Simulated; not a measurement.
## A barrier at the coupled-cluster level

Start structure (CH₆Sn, singlet), relaxed at PBE0-D4/def2-TZVP:

```tsv
atom	x (Å)	y (Å)	z (Å)
Sn1	-1.0709	0.9117	0.2718
C2	1.0583	0.4833	-0.0446
H3	-1.3212	-1.5417	0.3453
H4	-1.4083	-1.3816	1.0828
H5	-1.5444	0.2191	-1.2961
H6	1.4271	1.2227	-0.7642
H7	1.2302	-0.5048	-0.4729
H8	1.6296	0.5912	0.8779
```

The step: CH₄Sn ([CH3][SnH]) + H₂ → SnH₂ + CH₄; bonds formed: Sn1–H4, C2–H3; bonds broken: Sn1–C2, H3–H4. Basis: def2-TZVPP and def2-QZVPP; cores frozen in the correlated methods. Filled d shells of the heavier atoms are correlated. Core potentials replace the inner electrons of the atoms past krypton. The def2 sets are not built for correlating such inner shells, so the correlated values are less sure here. Extrapolation: Hartree–Fock as exp(−7.88 √X), correlation as X^−2.97. Energies below are by CCSD(T) at an estimated basis limit (MP2 extrapolated from triple and quadruple zeta, plus CCSD(T) − MP2 in triple zeta).

**Question.** What are the electronic barrier and the energy of the step, from the start structure to the end structure? (Judge from chemistry; the value comes from the calculation.)

**Answer.** By the calculation: Barrier 1.050 eV; step energy -0.417 eV (downhill); reverse barrier, their difference, 1.468 eV. Barrier and step energy count from the start structure, the reverse barrier from the end structure.

The saddle point: One imaginary mode of 1381i cm⁻¹.
```csv
pair,start (Å),saddle (Å),end (Å)
Sn1–H4,2.46,1.94,1.77
C2–H3,3.15,1.52,1.10
Sn1–C2,2.19,2.44,3.09
H3–H4,0.76,1.03,2.45
```

Zero-point energy (harmonic, PBE0-D4): ZPE is 1.467 eV at the start and 1.480 eV at the saddle, so the barrier goes from 1.050 to 1.063 eV.

The T1 diagnostic stays at or below 0.015.

Labels in which every atom is bracketed show which atoms are joined, not bond orders.

For scale, one of the runs: CCSD(T)/def2-TZVPP, 165 basis functions, launched by `dft run in.yaml --threads 2 --pin off --events-out ev --progress --plain --max-ram 4352MiB`. Time: 35 s of wall clock on 2 CPU threads of an Arm Neoverse V2; the host was shared. Peak host memory: 1.4 GiB.
